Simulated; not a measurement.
A set of 12 reactions (hydrogenolysis), with CCSD(T)/CBS values in kJ/mol:

| reaction | ΔE |
| --- | --- |
| `B[SiH](O)OC` + H₂ → `B[SiH2]O` + CH₃OH | 93.5 |
| `C=C(C)I` + H₂ → `C=CI` + CH₄ | -49.3 |
| `S[CH]1[CH2][GeH2]1` + H₂ → `[CH2]1[CH2][GeH2]1` + H₂S | -64.9 |
| `COCCOC` + H₂ → `CCOC` + CH₃OH | -94.9 |
| `C=C1[SiH2]C1Br` + H₂ → `C=C1C[SiH2]1` + HBr | -73.2 |
| `CO[SiH](F)OC` + H₂ → `CO[SiH2]F` + CH₃OH | 103.2 |
| `OBNCO` + H₂ → `BNCO` + H₂O | 83.3 |
| `CC(C)Br` + H₂ → `CCBr` + CH₄ | -55.3 |
| `C[Si](N)(O)[SiH3]` + H₂ → `C[SiH](N)O` + SiH₄ | -28.1 |
| `FC(F)=NP` + H₂ → `F/C=N/P` + H–F | -72.7 |
| `[SiH3][SiH2][SiH]1[CH2][AlH]1` + H₂ → `[CH2]1[AlH][SiH2]1` + `[SiH3][SiH3]` | 4.4 |
| `CC(C)(C)[Te][Si](Cl)(Cl)Cl` + H₂ → `Cl[Si](Cl)(Cl)[TeH]` + `CC(C)C` | -34.5 |

Computed with an electronic-structure code on PBE0-D4/def2-TZVP structures; ΔE is electronic, products minus reactants. CCSD(T)/CBS adds triple-zeta CCSD(T) − MP2 to the extrapolated MP2 energy (def2 sets, frozen cores). This one scheme is used for every species. DFT in def2-TZVPP. B3LYP here is the variant with VWN-RPA as its local correlation; programs differ in this. def2 core potentials past Kr. For Br, Ge, I, Te outer-core shells are correlated without core-valence functions, which leaves a few kJ/mol of doubt a bond. Scalar relativity is left out up to krypton. Each species was taken in one conformer, which may not be the lowest.

(1) Give the mean, mean absolute and largest difference (level minus CCSD(T)/CBS, kJ/mol) for: PBE-D4, r2SCAN-D4, B3LYP-D4, ωB97X-V, B2PLYP, r2SCAN, HF/def2-TZVPP, SCS-MP2/def2-TZVPP, HF/def2-QZVPP, MP2/def2-QZVPP, SCS-MP2/def2-QZVPP, HF/CBS(def2), MP2/CBS(def2), CCSD/CBS(def2). (Estimate.)

The largest T1 diagnostic in the set is 0.014, for `F/C=N/P` (customary mark 0.02).

CCSD(T)/CBS is a level of theory with its own doubt, and the functionals carry their triple-zeta basis error, so these figures describe this set and don't rank the functionals.

## Answers

(1) The calculation gave: 
| level | mean | mean absolute | largest |
| --- | --- | --- | --- |
| PBE-D4 | 4.6 | 8.1 | 23.5 |
| r2SCAN-D4 | 4.0 | 6.2 | 28.1 |
| B3LYP-D4 | 0.9 | 4.7 | 17.7 |
| ωB97X-V | -1.2 | 6.1 | 19.8 |
| B2PLYP | -5.3 | 7.9 | -22.7 |
| r2SCAN | 1.8 | 6.4 | 27.8 |
| HF/def2-TZVPP | -23.0 | 24.1 | -67.5 |
| SCS-MP2/def2-TZVPP | -1.0 | 3.1 | -10.5 |
| HF/def2-QZVPP | -23.1 | 24.1 | -68.0 |
| MP2/def2-QZVPP | 5.2 | 5.4 | 16.1 |
| SCS-MP2/def2-QZVPP | -0.5 | 2.5 | -8.7 |
| HF/CBS(def2) | -23.1 | 24.1 | -68.1 |
| MP2/CBS(def2) | 5.7 | 6.2 | 18.7 |
| CCSD/CBS(def2) | -5.4 | 5.4 | -13.4 |

Wall times of runs on species here (2 to 18 atoms): PBE-D4/def2-TZVPP single point (34 runs), 0.1 to 7.5 s each on 2 to 6 threads, plus one NVIDIA H100 GPU for 4 of the runs; r2SCAN-D4/def2-TZVPP single point (34 runs), 0.2 to 9 s each on 2 to 6 threads, plus one NVIDIA H100 GPU for 4 of the runs; MP2/def2-QZVPP single point (25 runs), 5.5 to 48 s each on 2 to 6 threads, plus one NVIDIA H100 GPU for 4 of the runs; PBE0-D4/def2-TZVP vibrational analysis (26 runs), 0.15 s to 5.2 min each on 2 to 4 threads, plus one NVIDIA H100 GPU for one of the runs. They ran on various AMD EPYC, Arm Neoverse and Intel Xeon processors (where recorded). Some hosts and some GPUs were shared with other jobs. The program was a development build.
